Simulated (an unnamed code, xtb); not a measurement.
One start, two levels: tetrasilane (intended: SMILES [SiH3][SiH2][SiH2][SiH3]), every atom displaced at random, sigma 0.20 A.

```xyz
14

Si     0.7848     1.9600    -0.8854
Si    -0.9724     0.9832    -0.3130
Si    -0.9730    -0.8449    -0.0005
Si     0.3282    -2.1173     1.4683
H      0.8711     3.3929    -1.1853
H      2.1217     1.5701    -0.4287
H      1.3329     1.4107    -2.4357
H     -1.9684     1.6307    -1.0483
H     -1.1244     2.0022     1.0121
H     -0.9193    -1.7841    -1.5783
H     -2.3984    -1.4659     0.4273
H      0.5624    -1.2111     2.6730
H      0.4134    -3.8286     1.5596
H      1.9411    -1.6978     0.7346
```
Charge 0, spin multiplicity 1.

With GFN2-xTB as run in xtb 6.7.1 the first stationary point (very flat minimum (lowest mode 16 cm⁻¹; its symmetry is not resolved)) lies 178.0 kcal/mol below the start; the intended bonds are there; point group C2.

Problem. What does PBE0/def2-TZVP, restricted as run in the unnamed code give from the same start?

Solution. The same connectivity: the first stationary point (minimum) lies 146.6 kcal/mol below the start; the intended bonds are there; point group C2.
Bonds (Å): Si1–Si2 2.341, Si1–H5 1.488, Si1–H6 1.488, Si1–H7 1.488, Si2–Si3 2.343, Si2–H8 1.491, Si2–H9 1.491, Si3–Si4 2.341, Si3–H10 1.491, Si3–H11 1.491, Si4–H12 1.488, Si4–H13 1.488, Si4–H14 1.488; angles (°): Si2–Si1–H5 110.8, Si2–Si1–H6 110.1, Si2–Si1–H7 110.1, H5–Si1–H6 108.7, H5–Si1–H7 108.7, H6–Si1–H7 108.5, Si1–Si2–Si3 111.5, Si1–Si2–H8 109.3, Si1–Si2–H9 109.2, Si3–Si2–H8 109.8, Si3–Si2–H9 109.0, H8–Si2–H9 107.9, Si2–Si3–Si4 111.5, Si2–Si3–H10 109.1 (the first ones only).  Bonds are judged by distance (1.2 times the sum of covalent radii, 1.32 for bridging hydrogen, 1.5 where pieces are held stiffly; atoms across a flat four-ring of two O, N, S or halogen bridges, and doubly bridged s-block atoms, are not joined).
